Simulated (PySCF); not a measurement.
The complex [Ni(NCH)6]2+ (charge +2) contains Ni(II), shell d8. The structure is a PBE0-D3(BJ)/def2-SVP, IEF-PCM water geometry optimised for multiplicity 3; coordination octahedral, point group C2, metal–donor distances 2.06 Å.

Method (PySCF 2.14, density fitting): CASSCF(8,5) with orbitals averaged over all microstates of the shell, strongly contracted NEVPT2 on the averaged canonical orbitals; basis x2c-TZVPall on the metal, x2c-SVPall elsewhere; spin-free X2C; IEF-PCM water; spin-orbit coupling by state interaction with the mean-field operator over all roots.

CASSCF energies above the lowest CASSCF root:

```
         state  CASSCF / cm⁻¹
3B (from 3A2g)              0
3A (from 3T2g)           8786
3A (from 3T2g)           8798
3B (from 3T2g)           8802
3A (from 3T1g)          15011
3B (from 3T1g)          15022
3B (from 3T1g)          15024
 1B (from 1Eg)          18776
 1A (from 1Eg)          18776
1A (from 1T2g)          26589
1A (from 1T2g)          26598
1B (from 1T2g)          26607
1A (from 1A1g)          30182
3B (from 3T1g)          30344
3B (from 3T1g)          30366
3A (from 3T1g)          30367
1B (from 1T1g)          33312
1A (from 1T1g)          33316
1B (from 1T1g)          33331
 1B (from 1Eg)          39166
 1A (from 1Eg)          39167
1B (from 1T2g)          39822
```

**Question.** How does dynamic correlation (SC-NEVPT2) move these states?

**Answer.** 
```json
{"state": "3B (from 3A2g)", "NEVPT2 / cm⁻¹": "0", "shift / cm⁻¹": "0"}
{"state": "3A (from 3T2g)", "NEVPT2 / cm⁻¹": "11517", "shift / cm⁻¹": "+2731"}
{"state": "3A (from 3T2g)", "NEVPT2 / cm⁻¹": "11534", "shift / cm⁻¹": "+2736"}
{"state": "3B (from 3T2g)", "NEVPT2 / cm⁻¹": "11538", "shift / cm⁻¹": "+2737"}
{"state": "3A (from 3T1g)", "NEVPT2 / cm⁻¹": "19102", "shift / cm⁻¹": "+4092"}
{"state": "3B (from 3T1g)", "NEVPT2 / cm⁻¹": "19119", "shift / cm⁻¹": "+4097"}
{"state": "3B (from 3T1g)", "NEVPT2 / cm⁻¹": "19121", "shift / cm⁻¹": "+4098"}
{"state": "1B (from 1Eg)", "NEVPT2 / cm⁻¹": "16741", "shift / cm⁻¹": "-2035"}
{"state": "1A (from 1Eg)", "NEVPT2 / cm⁻¹": "16742", "shift / cm⁻¹": "-2034"}
{"state": "1A (from 1T2g)", "NEVPT2 / cm⁻¹": "27414", "shift / cm⁻¹": "+825"}
{"state": "1A (from 1T2g)", "NEVPT2 / cm⁻¹": "27426", "shift / cm⁻¹": "+828"}
{"state": "1B (from 1T2g)", "NEVPT2 / cm⁻¹": "27436", "shift / cm⁻¹": "+829"}
{"state": "1A (from 1A1g)", "NEVPT2 / cm⁻¹": "28663", "shift / cm⁻¹": "-1519"}
{"state": "3B (from 3T1g)", "NEVPT2 / cm⁻¹": "31249", "shift / cm⁻¹": "+905"}
{"state": "3B (from 3T1g)", "NEVPT2 / cm⁻¹": "31276", "shift / cm⁻¹": "+910"}
{"state": "3A (from 3T1g)", "NEVPT2 / cm⁻¹": "31277", "shift / cm⁻¹": "+909"}
{"state": "1B (from 1T1g)", "NEVPT2 / cm⁻¹": "33688", "shift / cm⁻¹": "+376"}
{"state": "1A (from 1T1g)", "NEVPT2 / cm⁻¹": "33692", "shift / cm⁻¹": "+376"}
{"state": "1B (from 1T1g)", "NEVPT2 / cm⁻¹": "33707", "shift / cm⁻¹": "+376"}
{"state": "1B (from 1Eg)", "NEVPT2 / cm⁻¹": "41872", "shift / cm⁻¹": "+2707"}
{"state": "1A (from 1Eg)", "NEVPT2 / cm⁻¹": "41874", "shift / cm⁻¹": "+2707"}
{"state": "1B (from 1T2g)", "NEVPT2 / cm⁻¹": "42464", "shift / cm⁻¹": "+2642"}
```

NEVPT2 lifts 3A (from 3T2g) from 8798 to 11534 cm⁻¹; on the d shell alone it tends to overshoot states that fill the eg-type orbitals.

Run time: the PySCF run behind this (19 atoms in its input) took 39 s on one thread of Intel Xeon Platinum 8488C, with a peak memory of 1.1 GiB. The host was shared, so the time is rough.
